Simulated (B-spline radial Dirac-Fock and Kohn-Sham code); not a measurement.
# Elastic scattering of 9.38 keV electrons by the At atom

Calculated with a radial finite-basis atomic code, using relativistic (Dirac) partial waves in the static field of the Dirac-Fock atom with Furness-McCarthy exchange, without polarisation or absorption potentials.

```
θ (°)  dσ/dΩ (a₀²/sr)  Sherman function
    5            26.8             0.000
   10            3.64             0.000
   15            1.13             0.003
   20           0.480             0.008
   25           0.253             0.008
   30           0.154             0.000
   35           0.102            -0.016
   40          0.0720            -0.034
   45          0.0533            -0.047
   50          0.0410            -0.045
   55          0.0325            -0.027
   60          0.0262             0.008
   65          0.0213             0.055
   70          0.0175             0.107
   75          0.0144             0.156
   80          0.0119             0.193
   85         0.00989             0.209
   90         0.00835             0.193
   95         0.00724             0.138
  100         0.00654             0.047
  105         0.00624            -0.064
  110         0.00631            -0.171
  115         0.00672            -0.250
  120         0.00743            -0.293
  125         0.00839            -0.304
  130         0.00954            -0.293
  135          0.0108            -0.268
  140          0.0122            -0.237
  145          0.0136            -0.204
  150          0.0149            -0.171
  155          0.0161            -0.139
  160          0.0172            -0.109
  165          0.0181            -0.080
  170          0.0187            -0.053
  175          0.0191            -0.026
```

The total elastic cross section is 3.73 a₀², the first transport cross section 0.195 a₀² and the second, weighted with (3/2) sin²θ, 0.292 a₀². The mean deflection is ⟨1 − cos θ⟩ = 0.0522, and 1.6 % of the collisions scatter beyond 90°.

On this grid of angles the cross section has a minimum near 105°.
